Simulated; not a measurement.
Species: Mg XII. Configuration: 1s1.

All-electron calculation, non-relativistic Kohn-Sham, PBE, spin-polarised, spherical densities, point nucleus; open shells are filled with parallel spins first. Program: a radial shooting solver on a logarithmic mesh with Libxc functionals.

Energy parts (eV):
part                     energy
total                 -1957.266
kinetic                1957.096
electron-nucleus      -3916.295
Hartree                 101.871
exchange-correlation    -99.939

Orbitals (lengths in bohr, moments of r in powers of bohr; <r^-3> diverges for s and p1/2; r(max) is where P^2 peaks; r(90%) holds 90 % of the orbital's charge):
orbital  occ.  eigenvalue (eV)   r(max)    <r^2>  r(90%)  <r^-3>
1s up       1        -1882.874  0.08321  0.02097   0.223       -

The highest occupied level is 1s up at -1882.9 eV. Virial ratio -V/T = 2.00009. The electron density at the nucleus is 551.9 e/bohr^3. The spin density at the nucleus is 551.9 e/bohr^3 (1s 551.9), a Fermi contact field of 2.89e+04 T. For comparison, the ionisation energy in NIST's Atomic Spectra Database is 1962.7 eV (theoretical). In exact Kohn-Sham theory the highest level is minus the ionisation energy, but local and semilocal functionals leave it too shallow, through self-interaction and a potential that decays too fast; potentials with the right tail come closer. The density falls to 0.001 e/bohr^3 at r = 0.55 bohr. Spin moment in Bohr magnetons: 1. Summed over all electrons, <r^2> = 0.02097 bohr^2, which gives a Langevin (diamagnetic) susceptibility term of -0.0166 x 10^-6 cm^3/mol.

Cost: the calculation behind this took 0.02 s on one thread (processor not recorded).
